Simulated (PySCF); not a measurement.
Intended: CH7BO2Si (SMILES CB(O)O[SiH3]), singlet, geometry from GFN2-xTB, CASSCF(6,5)/STO-3G (PySCF).

Here is a job for PySCF.
```python
from pyscf import gto, scf, mcscf
import numpy

mol = gto.M(
    atom='''
B     0.21295360    0.21776234    0.88999972
C     0.07898448   -0.51600578    2.30654091
H    -0.26834390   -1.53872232    2.20094397
H    -0.62793711    0.00731161    2.94792738
H     1.03073698   -0.53916303    2.83391477
O     0.72975638    1.46988850    0.77261570
H     1.01194484    1.88712355    1.58555830
O    -0.19384112   -0.39770393   -0.22181052
Si   -0.39802497   -0.37093592   -1.82303512
H     0.05487703    0.87210738   -2.44847272
H    -1.83995472   -0.55217654   -1.99747860
H     0.38502934   -1.51363152   -2.29558677
''',
    basis='sto-3g',
    verbose=4,
)

mf = scf.RHF(mol)
mf.kernel()
mc = mcscf.CASSCF(mf, 37, 6)
mc.fix_spin_(ss=0.0)
mc.kernel()
occ = numpy.linalg.eigvalsh(mc.fcisolver.make_rdm1(mc.ci, mc.ncas, mc.nelecas))[::-1]
ss = mc.fcisolver.spin_square(mc.ci, mc.ncas, mc.nelecas)[0]
print('natural occupations', occ.round(4), ' <S^2>', round(ss, 4))
```

Output, abridged:

```

******** <class 'pyscf.scf.hf.RHF'> ********
method = RHF
initial guess = minao
damping factor = 0
level_shift factor = 0
DIIS = <class 'pyscf.scf.diis.CDIIS'>
diis_start_cycle = 1
diis_space = 8
diis_damp = 0
SCF conv_tol = 1e-09
SCF conv_tol_grad = None
SCF max_cycles = 50
direct_scf = True
direct_scf_tol = 1e-13
Set gradient conv threshold to 3.16228e-05
Initial guess from minao.
init E= -499.762876823974
  HOMO = -0.354756522654385  LUMO = 0.188954583359857  gap/eV = 14.79513
cycle= 1 E= -499.167722482444  delta_E= 0.595  |g|= 0.573  |ddm|= 3.96
  HOMO = -0.218920269323902  LUMO = 0.399227586399116  gap/eV = 16.82066
cycle= 2 E= -499.275722693739  delta_E= -0.108  |g|= 0.18  |ddm|= 0.972
  HOMO = -0.323789291955961  LUMO = 0.382275028806706  gap/eV = 19.21299
cycle= 3 E= -499.28512627224  delta_E= -0.0094  |g|= 0.0308  |ddm|= 0.244
  HOMO = -0.326163271332179  LUMO = 0.375753001002245  gap/eV = 19.10011
cycle= 4 E= -499.28554434377  delta_E= -0.000418  |g|= 0.00662  |ddm|= 0.0599
  HOMO = -0.327236635765117  LUMO = 0.376161428729322  gap/eV = 19.14044
cycle= 5 E= -499.285560273391  delta_E= -1.59e-05  |g|= 0.000935  |ddm|= 0.0116
  HOMO = -0.326814705379109  LUMO = 0.376717767987277  gap/eV = 19.14409
cycle= 6 E= -499.28556081252  delta_E= -5.39e-07  |g|= 0.000296  |ddm|= 0.00203
  HOMO = -0.326887188699413  LUMO = 0.376690829149106  gap/eV = 19.14533
cycle= 7 E= -499.285560872149  delta_E= -5.96e-08  |g|= 7.52e-05  |ddm|= 0.000766
  HOMO = -0.326899945166268  LUMO = 0.376675309142615  gap/eV = 19.14526
cycle= 8 E= -499.285560876479  delta_E= -4.33e-09  |g|= 2.22e-05  |ddm|= 0.000198
  HOMO = -0.326899915913963  LUMO = 0.376678211425663  gap/eV = 19.14534
cycle= 9 E= -499.285560876851  delta_E= -3.72e-10  |g|= 2.94e-06  |ddm|= 6.78e-05
  HOMO = -0.326899468950862  LUMO = 0.376678420023156  gap/eV = 19.14533
Extra cycle  E= -499.285560876855  delta_E= -4.55e-12  |g|= 1.16e-06  |ddm|= 5.6e-06
converged SCF energy = -499.285560876855
Traceback (most recent call last):
  File "input.py", line 27, in <module>
  File "site-packages/pyscf/mcscf/mc1step.py", line 870, in kernel
  File "site-packages/pyscf/mcscf/casci.py", line 878, in check_sanity
AssertionError
```

Question: Diagnose this run.

Answer: The active space reaches past the basis. The run stops with an error: `AssertionError`. Mend: 5 orbitals.
```diff
 mf.kernel()
-mc = mcscf.CASSCF(mf, 37, 6)
+mc = mcscf.CASSCF(mf, 5, 6)
 mc.fix_spin_(ss=0.0)
```
The mended run converges to -499.31891 Eh.
